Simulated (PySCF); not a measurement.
Members of one series of related molecules.

All values: PBE0/pcSseg-1 (PySCF) at GFN2-xTB geometries, gas phase, one conformer each.

**Question.** Rank by the highest IAO charge on any atom, lowest value first.
A. `N[Si@@H](O[SiH3])CCCO`
B. `C/N=C/CC[Si@@H](N)O[SiH3]`
C. `CC(=O)CC[Si@H](N)O[SiH3]`

**Answer.** A (+1.218 e), B (+1.236 e), C (+1.260 e).

All values together:

```csv
SMILES,change,formula,μ (D),HOMO (eV),LUMO (eV),lowest IAO charge (e),highest IAO charge (e),lowest Hirshfeld charge (e),highest Hirshfeld charge (e)
CC[Si@@H](N)O[SiH3],parent,C2H11NOSi2,1.20,-7.30,0.49,-0.887 (O),+1.248 (Si),-0.323 (N),+0.444 (Si)
[H]/N=C\CC[Si@@H](N)O[SiH3],H on C replaced by CH=NH,C3H12N2OSi2,1.38,-7.44,-0.16,-0.895 (O),+1.214 (Si),-0.323 (N),+0.439 (Si)
CCC[Si@H](N)O[SiH3],H on C replaced by CH3,C3H13NOSi2,1.18,-7.29,0.51,-0.887 (O),+1.247 (Si),-0.323 (N),+0.443 (Si)
COC(=O)CC[Si@@H](N)O[SiH3],H on C replaced by COOCH3,C4H13NO3Si2,2.94,-7.48,0.32,-0.887 (O),+1.254 (Si),-0.317 (N),+0.452 (Si)
N[Si@H](CCCO)O[SiH3],H on C replaced by CH2OH,C3H13NO2Si2,1.70,-7.18,0.76,-0.890 (O),+1.218 (Si),-0.330 (N),+0.424 (Si)
CC(=O)CC[Si@H](N)O[SiH3],H on C replaced by COCH3,C4H13NO2Si2,2.57,-6.99,-0.29,-0.886 (O),+1.260 (Si),-0.319 (N),+0.448 (Si)
N[Si@@H](CCC1CC1)O[SiH3],H on C replaced by cPr,C5H15NOSi2,1.38,-7.40,0.46,-0.894 (O),+1.227 (Si),-0.323 (N),+0.442 (Si)
N#CCC[Si@H](N)O[SiH3],H on C replaced by CN,C3H10N2OSi2,2.73,-7.38,0.19,-0.891 (O),+1.244 (Si),-0.322 (N),+0.451 (Si)
NCCC[Si@@H](N)O[SiH3],H on C replaced by CH2NH2,C3H14N2OSi2,2.19,-6.66,0.54,-0.886 (O),+1.252 (Si),-0.323 (N),+0.445 (Si)
C/N=C/CC[Si@@H](N)O[SiH3],H on C replaced by CH=NMe,C4H14N2OSi2,1.98,-6.82,0.27,-0.887 (O),+1.236 (Si),-0.314 (N),+0.447 (Si)
C=NCC[Si@@H](N)O[SiH3],H on C replaced by N=CH2,C3H12N2OSi2,1.60,-7.14,-0.09,-0.887 (O),+1.248 (Si),-0.321 (N),+0.446 (Si)
NC(=O)CC[Si@H](N)O[SiH3],H on C replaced by CONH2,C3H12N2O2Si2,3.67,-7.37,0.65,-0.892 (O),+1.223 (Si),-0.324 (N),+0.436 (Si)
```

Conformers: `[CH3:1][CH2:2][Si@@H:3]([NH2:4])[O:5][SiH3:6]` with C1–C2–Si3–N4 -169°, C2–Si3–N4–H -56° and 167°, C2–Si3–O5–Si6 -38°; `[H]/[N:1]=[CH:2]\[CH2:3][CH2:4][Si@@H:5]([NH2:6])[O:7][SiH3:8]` with N1–C2–C3–C4 -117°, C2–C3–C4–Si5 64°, C3–C4–Si5–N6 -77°, C4–Si5–N6–H -178° and 43°, C4–Si5–O7–Si8 -40°; `[CH3:1][CH2:2][CH2:3][Si@H:4]([NH2:5])[O:6][SiH3:7]` with C1–C2–C3–Si4 -177°, C2–C3–Si4–N5 167°, C3–Si4–N5–H -167° and 55°, C3–Si4–O6–Si7 48°; `[CH3:1][O:2][C:3](=[O:4])[CH2:5][CH2:6][Si@@H:7]([NH2:8])[O:9][SiH3:10]` with C1–O2–C3–O4 -1°, O2–C3–C5–C6 -94°, C3–C5–C6–Si7 -178°, C5–C6–Si7–N8 -61°, C6–Si7–N8–H -55° and 166°; `[NH2:1][Si@H:2]([CH2:3][CH2:4][CH2:5][OH:6])[O:7][SiH3:8]` with H–N1–Si2–C3 174° and 38°, N1–Si2–C3–C4 145°, Si2–C3–C4–C5 61°, C3–C4–C5–O6 -66°, C4–C5–O6–H -58°; `[CH3:1][C:2](=[O:3])[CH2:4][CH2:5][Si@H:6]([NH2:7])[O:8][SiH3:9]` with C1–C2–C4–C5 58°, C2–C4–C5–Si6 174°, C4–C5–Si6–N7 -74°, C5–Si6–N7–H 50° and -169°, C5–Si6–O8–Si9 140°; `[NH2:1][Si@@H:2]([CH2:3][CH2:4][CH:5]1[CH2:6][CH2:7]1)[O:8][SiH3:9]` with H–N1–Si2–C3 -27° and -169°, N1–Si2–C3–C4 177°, Si2–C3–C4–C5 -175°, C3–C4–C5–C6 153°, N1–Si2–O8–Si9 -78°; `[N:1]#[C:2][CH2:3][CH2:4][Si@H:5]([NH2:6])[O:7][SiH3:8]` with C2–C3–C4–Si5 -59°, C3–C4–Si5–N6 78°, C4–Si5–N6–H -70° and 67°, C4–Si5–O7–Si8 157°; `[NH2:1][CH2:2][CH2:3][CH2:4][Si@@H:5]([NH2:6])[O:7][SiH3:8]` with H–N1–C2–C3 -62° and 180°, N1–C2–C3–C4 -175°, C2–C3–C4–Si5 178°, C3–C4–Si5–N6 -176°, C4–Si5–N6–H -58° and 164°; `[CH3:1]/[N:2]=[CH:3]/[CH2:4][CH2:5][Si@@H:6]([NH2:7])[O:8][SiH3:9]` with N2–C3–C4–C5 123°, C3–C4–C5–Si6 66°, C4–C5–Si6–N7 -85°, C5–Si6–N7–H 170° and -52°, C5–Si6–O8–Si9 -41°; `[CH2:1]=[N:2][CH2:3][CH2:4][Si@@H:5]([NH2:6])[O:7][SiH3:8]` with C1–N2–C3–C4 121°, N2–C3–C4–Si5 175°, C3–C4–Si5–N6 -166°, C4–Si5–N6–H 167° and -54°, C4–Si5–O7–Si8 -55°; `[NH2:1][C:2](=[O:3])[CH2:4][CH2:5][Si@H:6]([NH2:7])[O:8][SiH3:9]` with H–N1–C2–O3 177° and 2°, N1–C2–C4–C5 172°, C2–C4–C5–Si6 -67°, C4–C5–Si6–N7 -71°, C5–Si6–N7–H -45° and 180°.

**Question.** Give the shifts from the parent, `CC[Si@@H](N)O[SiH3]`.

**Answer.** 
```json
{"SMILES": "[H]/N=C\\CC[Si@@H](N)O[SiH3]", "change in μ (D)": "+0.18", "change in HOMO (eV)": "-0.14", "change in LUMO (eV)": "-0.65"}
{"SMILES": "CCC[Si@H](N)O[SiH3]", "change in μ (D)": "-0.02", "change in HOMO (eV)": "+0.01", "change in LUMO (eV)": "+0.02"}
{"SMILES": "COC(=O)CC[Si@@H](N)O[SiH3]", "change in μ (D)": "+1.74", "change in HOMO (eV)": "-0.18", "change in LUMO (eV)": "-0.17"}
{"SMILES": "N[Si@H](CCCO)O[SiH3]", "change in μ (D)": "+0.50", "change in HOMO (eV)": "+0.12", "change in LUMO (eV)": "+0.27"}
{"SMILES": "CC(=O)CC[Si@H](N)O[SiH3]", "change in μ (D)": "+1.37", "change in HOMO (eV)": "+0.31", "change in LUMO (eV)": "-0.78"}
{"SMILES": "N[Si@@H](CCC1CC1)O[SiH3]", "change in μ (D)": "+0.18", "change in HOMO (eV)": "-0.10", "change in LUMO (eV)": "-0.03"}
{"SMILES": "N#CCC[Si@H](N)O[SiH3]", "change in μ (D)": "+1.53", "change in HOMO (eV)": "-0.08", "change in LUMO (eV)": "-0.30"}
{"SMILES": "NCCC[Si@@H](N)O[SiH3]", "change in μ (D)": "+0.99", "change in HOMO (eV)": "+0.64", "change in LUMO (eV)": "+0.05"}
{"SMILES": "C/N=C/CC[Si@@H](N)O[SiH3]", "change in μ (D)": "+0.78", "change in HOMO (eV)": "+0.48", "change in LUMO (eV)": "-0.22"}
{"SMILES": "C=NCC[Si@@H](N)O[SiH3]", "change in μ (D)": "+0.40", "change in HOMO (eV)": "+0.16", "change in LUMO (eV)": "-0.58"}
{"SMILES": "NC(=O)CC[Si@H](N)O[SiH3]", "change in μ (D)": "+2.47", "change in HOMO (eV)": "-0.07", "change in LUMO (eV)": "+0.16"}
```

Time and hardware: 12 timed runs behind this (PBE0/pcSseg-1 NMR shielding; inputs of 17 to 24 atoms) needed 27 to 76 s of wall time each (median 47 s), on one thread of Arm Neoverse V1 or Arm Neoverse V2. The hosts were shared with other jobs.
